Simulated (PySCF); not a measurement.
CH₁₀FNSi₃, SMILES [SiH3]N([Si@H](C)F)[SiH3]. Heavy atoms are numbered as in [CH3:1][Si@H:2]([F:3])[N:4]([SiH3:5])[SiH3:6]. Hydrogens are named by the atom that carries them.

Geometry optimised at TPSSh-D3(BJ)/def2-SVP. The structure was generated by enumeration; whether it is a known compound was not checked. The values are those of a single conformer.

Level of theory: r2SCAN/def2-TZVP (PySCF).

ESP charges are fitted to the potential on shells at 1.4 to 2.0 van der Waals radii. Atomic charges (e), one atom of each kind:

| atom | IAO | meta-Löwdin | ESP fit | Löwdin |
|---|---|---|---|---|
| C1 (CH3) | -0.78 | -0.64 | -0.77 | -0.44 |
| Si2 (SiH) | 1.35 | 1.17 | 0.85 | 0.11 |
| F3 | -0.54 | -0.51 | -0.31 | -0.01 |
| N4 | -1.06 | -0.89 | -0.38 | -0.19 |
| Si5 (SiH3) | 0.76 | 0.61 | 0.21 | 0.20 |
| H on C1 | 0.17 | 0.14 | 0.20 | 0.13 |
| H on Si2 | -0.17 | -0.14 | -0.15 | -0.04 |
| H on Si5 | -0.14 | -0.11 | -0.04 | -0.04 |

Computed Mayer and Wiberg (Löwdin basis) orders of the bonds:
```tsv
bond	Mayer	Wiberg
C1–Si2	1.00	1.22
Si2–F3	1.03	1.61
Si2–N4	1.08	1.28
N4–Si5	1.09	1.32
N4–Si6	1.07	1.29
```
